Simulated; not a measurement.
Values are calculated unless marked as measured or tabulated.
Task: Th12+, configuration [Xe] 4f14 5d10 (the NIST ground configuration). Code: a radial shooting solver on a logarithmic mesh with Libxc functionals. Model: Dirac Kohn-Sham, exchange-only PBE, spin-unpolarised, spherical densities, finite nucleus; Fermi nuclear charge, rms radius 5.7848 fm. Some entries of the table are withheld. Estimate them.

orbital,occ.,eigenvalue (eV),<r> (bohr),<1/r> (bohr^-1)
1s1/2,2,-109839.7,0.01411,117.8
2s1/2,2,-20487.20,0.05847,29.66
2p1/2,2,-19765.76,0.04746,29.63
2p3/2,4,-16332.71,0.05741,22.22
3s1/2,2,-5260.692,0.1521,(1)
3p1/2,2,(2),0.1430,10.73
3p3/2,4,(3),0.1610,8.776
3d3/2,4,(4),0.1390,(5)
3d5/2,6,(6),0.1443,(7)
4s1/2,2,-1448.010,0.3315,4.634
4p1/2,2,-1298.736,0.3301,4.527
4p3/2,4,-1095.834,0.3661,3.853
4d3/2,4,-854.9657,0.3639,3.671
4d5/2,6,-817.3866,0.3748,3.530
4f5/2,6,-501.4508,0.3667,3.254
4f7/2,8,-491.8487,0.3722,3.201
5s1/2,2,-446.4503,0.6942,2.049
5p1/2,2,-389.0884,0.7226,1.942
5p3/2,4,-341.5311,0.7970,1.701
5d3/2,4,-256.0205,0.8846,1.498
5d5/2,6,-248.6703,0.9083,1.451
6s1/2,0,-192.2651,1.372,0.9869
6p1/2,0,-171.7888,1.459,0.9232
6p3/2,0,-158.7622,1.573,0.8425

Result: 
(1) 3s1/2 <1/r> (bohr^-1): 10.82
(2) 3p1/2 eigenvalue (eV): -4928.819
(3) 3p3/2 eigenvalue (eV): -4142.482
(4) 3d3/2 eigenvalue (eV): -3605.801
(5) 3d3/2 <1/r> (bohr^-1): 8.680
(6) 3d5/2 eigenvalue (eV): -3444.370
(7) 3d5/2 <1/r> (bohr^-1): 8.276

Timing: the run behind this took 0.15 s of wall time on one thread (processor not recorded).
